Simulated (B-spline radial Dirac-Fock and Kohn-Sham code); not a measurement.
Isotope-shift constants of Kα1, Rf to Og

These are calculated numbers from a radial atomic solver; the model is first-order field-shift and mass-shift constants from Dirac-Fock ground and hole states with a Fermi nucleus; the mass shift has no relativistic recoil terms. δE = F·δ⟨r²⟩ + K·δ(1/M); mass constants are not given above Z = 50.

```
  Z  element  F (meV/fm²)  F of K (meV/fm²)  F of L1 (meV/fm²)
104       Rf       -12000            -12000              -2320
105       Db       -13200            -13100              -2570
106       Sg       -14500            -14400              -2850
107       Bh       -15900            -15800              -3160
108       Hs       -17400            -17300              -3520
109       Mt       -18900            -18700              -3740
110       Ds       -20600            -20400              -4270
111       Rg       -22800            -22600              -4770
112       Cn       -24900            -24800              -5290
114       Fl       -30300            -30200              -6950
115       Mc       -32900            -32700              -7260
116       Lv       -36100            -35800              -8040
117       Ts       -39600            -39400              -8940
118       Og       -43500            -43200              -9950
```
